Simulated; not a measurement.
Input:

Input:
```yaml
crystal:
  periodic: [false, false, false]
  atoms:
    - {symbol: Sn, position_ang: [-0.00000000, -0.00000000, -0.28788838]}
    - {symbol: F, position_ang: [0.00000000, 0.00000000, 1.59937991]}
basis:
  gaussian:
    orbitals: def2-SVPD
total_charge: 1
magnetization: {spin_polarized: false}
correlation: {method: ccsd_t, electrons: outside_noble_gas}
```

Q: What final total energy does it print?

A: -312.75223 Eh (CCSD(T)/def2-SVPD). The basis has 55 functions.
